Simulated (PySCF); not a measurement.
Trends in electronic spectra. Method: TDDFT CAM-B3LYP/def2-SVPD, vertical, gas phase, core orbitals frozen in the response, def2 core potentials past Kr in PySCF. Geometries: PBE0-D3(BJ)/def2-SVP; one conformer of each isolated species. Triplets are in the Tamm–Dancoff approximation. Atoms past krypton carry core potentials; spin–orbit coupling is left out. Ions are computed without counter-ions or solvent.

Task: Rank by computed HOMO energy, lowest first.
A. `C=C[CH+]C`
B. `[SiH3]/C=C\[SiH3]`
C. `c12c(cccc2)c(C=C)ccc1`
D. `C1[SiH2]C[SiH2]1`
E. `[O+]#[C-]->[Ru+2]1234(<-[SH2])(<-[C-]#[O+])<-[cH]5[cH]->1[cH]->2[cH-]->3[cH]->45`
F. `C[Se](C)(F)F`

Result: A (-16.10 eV), E (-13.01 eV), F (-9.87 eV), B (-9.26 eV), D (-8.98 eV), C (-7.26 eV).

| SMILES | HOMO (eV) | S1 (eV) | f (S1) | T1 (eV) | α (au) | S1 mainly |
| --- | --- | --- | --- | --- | --- | --- |
| C=C[CH+]C | -16.10 | 5.16 | 0.351 | 2.61 | 47.4 | H→L (95%) |
| [O+]#[C-]->[Ru+2]1234(<-[SH2])(<-[C-]#[O+])<-[cH]5[cH]->1[cH]->2[cH-]->3[cH]->45 | -13.01 | 3.95 | 0.001 | 3.46 | 124.3 | H→L (82%) |
| C[Se](C)(F)F | -9.87 | 7.23 | 0.095 | 6.04 | 57.2 | H→L (91%) |
| [SiH3]/C=C\[SiH3] | -9.26 | 5.84 | 0.004 | 3.89 | 81.6 | H-1→L (95%) |
| C1[SiH2]C[SiH2]1 | -8.98 | 6.51 | 0.000 | 6.28 | 75.8 | H→L (95%) |
| C=Cc1cccc2ccccc12 | -7.26 | 4.31 | 0.207 | 2.81 | 145.2 | H→L (95%) |

H and L stand for HOMO and LUMO.

Time and hardware: 6 timed runs behind this (TDDFT CAM-B3LYP/def2-SVPD; inputs of 11 to 22 atoms) took 27 s to 5.9 min of wall time each (median 61 s), on 1 to 2 threads of various AMD EPYC, Arm Neoverse and Intel Xeon processors. The hosts were shared with other jobs, which can slow a run.
